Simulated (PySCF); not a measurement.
**A series of derivatives of FC1([SiH2]N[SiH3])CC1**

Parent skeleton `[F:1][C:2]1([SiH2:3][NH:4][SiH3:5])[CH2:6][CH2:7]1`; one hydrogen on atom 3 is replaced by X. Hydrogens on one atom are averaged.

PySCF calculation with NMR shieldings at PBE0/pcSseg-1/GIAO and GFN2-xTB geometry; one conformer, non-relativistic Hamiltonian, fast rotation and ring inversion assumed for equivalent nuclei, no solvent.

Chemical shifts δ = σref − σ; CFCl3 for 19F; 13C, 29Si, 1H against TMS; 15N against NH3, all at this level.

Question: Give δ (ppm) for X = NHSiH3, vinyl, C2H5, NH2, ethynyl, CHF2, CH2CN, CH3, NHCH3.

Answer: 
```tsv
X	SMILES	F1	C2	Si3	N4	Si5	C6	C7	H(Si3)	H(Si5)
NHSiH3	FC1([SiH](N[SiH3])N[SiH3])CC1	-242.7	72.8	-21.4	27.3	-57.7	12.0	12.0	4.63	4.89
vinyl	C=C[Si@@H](N[SiH3])C1(F)CC1	-240.9	74.2	-26.2	-2.3	-55.0	11.2	10.0	5.53	4.87
C2H5	CC[Si@@H](N[SiH3])C1(F)CC1	-243.9	73.8	-12.2	-1.3	-57.5	10.6	9.6	5.19	4.87
NH2	N[Si@@H](N[SiH3])C1(F)CC1	-248.8	73.7	-28.3	9.3	-59.9	9.6	9.8	5.57	4.74
ethynyl	C#C[Si@@H](N[SiH3])C1(F)CC1	-243.8	72.3	-39.1	2.3	-56.3	14.8	11.4	4.52	4.84
CHF2	FC(F)[Si@H](N[SiH3])C1(F)CC1	-240.1	75.5	-35.3	-3.7	-52.3	12.9	11.9	5.15	4.84
CH2CN	N#CC[Si@@H](N[SiH3])C1(F)CC1	-243.7	70.8	-15.0	1.0	-54.9	9.6	11.5	4.58	4.93
CH3	C[Si@@H](N[SiH3])C1(F)CC1	-245.4	72.0	-8.8	-0.3	-58.0	10.1	13.4	4.59	4.81
NHCH3	CN[Si@H](N[SiH3])C1(F)CC1	-245.1	74.9	-26.7	8.3	-59.4	10.4	10.7	5.43	4.79
```

Question: Which position responds most, and to which substituents?

Answer: N4: from -3.7 ppm with CHF2 to 27.3 ppm with NHSiH3.

Unscaled 19F shifts against computed CFCl3 carry errors that often reach 10 to 50 ppm. Experimental scales use liquid or dissolved standards, which lie at an offset from isolated NH3 (liquid NH3: subtract about 20 ppm).

Run times: 9 timed runs behind this (PBE0/pcSseg-1 NMR shielding; inputs of 19 to 23 atoms) needed 70 s to 2 min of wall time each (median 96 s), on one thread of Arm Neoverse N1. The hosts were shared with other jobs.
